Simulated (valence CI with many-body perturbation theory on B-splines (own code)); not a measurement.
From CI to CI+MBPT in Cm XXIII

Computed by relativistic CI+MBPT: six valence electrons over a frozen Dirac-Fock core [Xe] 4f14, radial functions for each j: 7 s, 7 p, 8 d, 6 f, 4 g, 1 h, with the one-electron correlation potential Σ1 (screened to all orders), the two-electron term Σ2, the three-electron term Σ3, Breit, model QED; selected single and double excitations, second order for the rest, scaled by the run's own slope (own B-spline code, finite nucleus).

No measured levels were compared; by estimate terms of the open shell hold to 2 to 4 % of their energy, and close levels can change places. Not all symmetries were solved, so the list stops early. Among the levels kept, up to 560 cm⁻¹ of a level comes from second order outside the variational space, and about a tenth of that is noise between levels of different J, which matters for small intervals. Only levels of the ground parity were solved; by the run's estimate the other parity begins above the list, which can be wrong where configurations are misplaced.

Each rung adds one term. CI alone is the Dirac-Coulomb CI over the frozen core; QED comes last and gives the full result, which names the levels. Energies are above (5d3/2^4 5d5/2^2) J=4 on the same rung, in cm⁻¹.

Levels are named by their leading jj configuration (3d3/2^4 stands for four electrons in 3d with j = 3/2), which in mixed levels can hold well under half, so a name can repeat and another be missing.

| Level | CI alone |
| --- | --- |
| (5d3/2^4 5d5/2^2) J=2 | 13412 |
| (5d3/2^4 5d5/2^2) J=0 | 43658 |
| (5d3/2^3 5d5/2^3) J=3 | 90302 |
| (5d3/2^3 5d5/2^3) J=4 | 95912 |
| (5d3/2^3 5d5/2^3) J=1 | 98735 |

Task: What do these energies become with core correlation, Breit and QED?

Result: (5d3/2^4 5d5/2^2) J=2 13229 (-183); (5d3/2^4 5d5/2^2) J=0 44917 (+1260); (5d3/2^3 5d5/2^3) J=3 92391 (+2089); (5d3/2^3 5d5/2^3) J=4 96882 (+971); (5d3/2^3 5d5/2^3) J=1 101248 (+2513).

Task: How does the ionisation energy move along the ladder, and which term matters most?

Result: CI alone 577.37, + Σ1 579.38, + Σ2 581.87, + Σ3 581.96, + Breit 581.79, + QED 581.82 eV. The largest step is Σ2, 2.49 eV. NIST lists 580 ± 4 eV (theoretical).

Run time: the calculation behind this took 38 min (wall time) on one thread of Intel Xeon at 2.3 GHz. The host was shared with other jobs.
